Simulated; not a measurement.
Correlation energies of `CB(F)[SiH3]` by basis set

```xyz
10

C     1.4898    0.5570    0.1726
B     0.2616   -0.3111    0.5738
F     0.3479   -1.0890    1.6514
Si   -1.5145   -0.3638   -0.4393
H     1.2018    1.6139    0.1286
H     2.3432    0.4472    0.8448
H     1.8040    0.3071   -0.8477
H    -1.7777   -1.7407   -0.9453
H    -1.5169    0.5666   -1.6017
H    -2.6392    0.0129    0.4628
```

Total charge 0; spin multiplicity 1. The geometry is a stationary point of PBE0-D4/def2-TZVP. Frozen core, restricted reference, the Gaussian-basis code of the program. CBS rows extrapolate triple and quadruple zeta; past MP2 they add the triple-zeta difference.

| basis | HF (Eh) | MP2 corr. | CCSD corr. | (T) | CCSD(T) total |
| --- | --- | --- | --- | --- | --- |
| def2-SVP | -454.24609 | -0.51272 | -0.56353 | -0.01326 | -454.82288 |
| def2-TZVPP | ? | ? | ? | -0.02305 | ? |
| def2-QZVPP | -454.56216 | ? | – | – | – |
| CBS(def2) | -454.56443 | -0.73916 | -0.78506 | as TZ | -455.37254 |

Question: Fill in the withheld values. (Best estimate.)

Answer: the program gave: def2-TZVPP HF (Eh): -454.54574; def2-TZVPP MP2 corr.: -0.65052; def2-TZVPP CCSD corr.: -0.69641; def2-TZVPP CCSD(T) total: -455.26520; def2-QZVPP MP2 corr.: -0.70144.

Wall-clock times of runs on this molecule (10 atoms): PBE0-D4/def2-SVP single point, 1.3 s; PBE0-D4/def2-TZVPP single point, 3.4 s; PBE0-D4/def2-QZVPP single point, 19 s; PBE0-D4/def2-TZVP relaxation, 29 s; PBE0-D4/def2-TZVP vibrational analysis, 2.4 min; CCSD(T)/def2-TZVPP single point, 2.4 min. They ran on 2 threads (processor not recorded). The program was a development build.
